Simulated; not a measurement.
Reactions of `[ZnH][S][GaH2]`.

Program: an electronic-structure code. Geometries: PBE0-D4/def2-TZVP. ΔE: electronic, gas phase. CCSD(T)/CBS adds triple-zeta CCSD(T) − MP2 to the extrapolated MP2 energy (def2 sets, frozen cores). Functionals use def2-TZVPP. For Ga outer-core shells are correlated without core-valence functions, which leaves a few kJ/mol of doubt a bond. Scalar relativity is left out up to krypton. Each species was taken in one conformer, which may not be the lowest.

| reaction | CCSD/CBS(def2) (kcal/mol) | ωB97M-V (kcal/mol) | PBE-D4 (kcal/mol) | ωB97X-V (kcal/mol) |
| --- | --- | --- | --- | --- |
| `[ZnH][S][GaH2]` + `BOC` → `CO[BH][ZnH]` + `[SH][GaH2]` | 34.2 | 32.0 | 29.9 | 32.2 |
| `[ZnH][S][GaH2]` + `B[SiH2]C` → `C[SiH2][BH][ZnH]` + `[SH][GaH2]` | 29.8 | 27.9 | 25.8 | 28.3 |
| `[ZnH][S][GaH2]` + CH₃NH₂ → `C[NH][ZnH]` + `[SH][GaH2]` | 23.5 | 22.6 | 21.8 | 22.0 |
| `[ZnH][S][GaH2]` + `O[SiH2]F` → `F[SiH2][O][ZnH]` + `[SH][GaH2]` | 5.8 | 6.1 | 7.3 | 5.1 |

Problem. Give the CCSD(T)/CBS values in the same order. (Estimate.)

Solution. Computed: 34.0, 29.6, 23.4, 6.3 kcal/mol.

Largest T1 diagnostic: 0.016, for `CO[BH][ZnH]`.

Wall-clock times of runs on species here (5 to 11 atoms): PBE-D4/def2-TZVPP single point (10 runs), 0.9 to 3.2 s each; PBE0-D4/def2-TZVP vibrational analysis (9 runs), 25 to 86 s each. They ran on 2 to 4 threads of various AMD EPYC, Arm Neoverse and Intel Xeon processors (where recorded). Some hosts were shared, so the times are rough. The program was a development build.
